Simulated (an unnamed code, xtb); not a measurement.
PBE against PBE0 for SiCl2(CH3)2, multiplicity 1. Each level is taken at its own relaxed geometries (xtb for GFN2-xTB; the unnamed code for the rest; where no basis is named, def2-TZVP; DFT functionals carry a dispersion term only where D3 is named).

The structure compared is the lowest at PBE0 among those that both levels reach and that pass the checks made (modes over 15 cm⁻¹, clear bonding, no singlet with degenerate open orbitals and, where defined, T1 under 0.022 for singlets or 0.03 for open shells and <S²> within 0.1 of the pure value). Its geometry at PBE0:

```xyz
11

Si     0.4535     0.0000     0.4230
Cl     0.2086     0.0000     2.4678
Cl     2.4763     0.0000     0.0365
C     -0.2792     1.5574    -0.2604
H     -0.1388     1.5990    -1.3433
H     -1.3495     1.5995    -0.0441
H      0.1981     2.4326     0.1841
C     -0.2792    -1.5574    -0.2604
H     -0.1388    -1.5990    -1.3433
H      0.1981    -2.4326     0.1841
H     -1.3495    -1.5995    -0.0441
```
Charge 0, spin multiplicity 1.

| quantity | GFN2-xTB | PBE | PBE0 | PBE − PBE0 |
|---|---|---|---|---|
| Cs saddle (mode on H atoms) above the C2v minimum (kcal/mol) | 0.6 | 1.4 | 1.5 | -0.1 |
| mean Cl–Si bond (Å) | 2.033 | 2.076 | 2.059 | +0.017 |
| mean C–H bond (Å) | 1.086 | 1.099 | 1.092 | +0.007 |
| mean C–Si bond (Å) | 1.901 | 1.864 | 1.852 | +0.012 |
| highest mode (cm⁻¹) | 3050 | 3070 | 3150 | -80 |
| harmonic zero-point energy (kcal/mol) | 48.10 | 47.28 | 48.65 | -1.37 |

Energy differences are electronic, without zero-point terms. The ab initio and DFT runs are restricted. Only some starts were tried; other isomers or loose complexes may lie lower. Modes are matched by rank, not by symmetry. 

PBE0 is itself an approximate functional, so these are differences between two approximations. Differences are taken before rounding.
Bonds are judged by distance (1.2 times the sum of covalent radii, 1.32 for bridging hydrogen, 1.5 where pieces are held stiffly; atoms across a flat four-ring of two O, N, S or halogen bridges, and doubly bridged s-block atoms, are not joined).
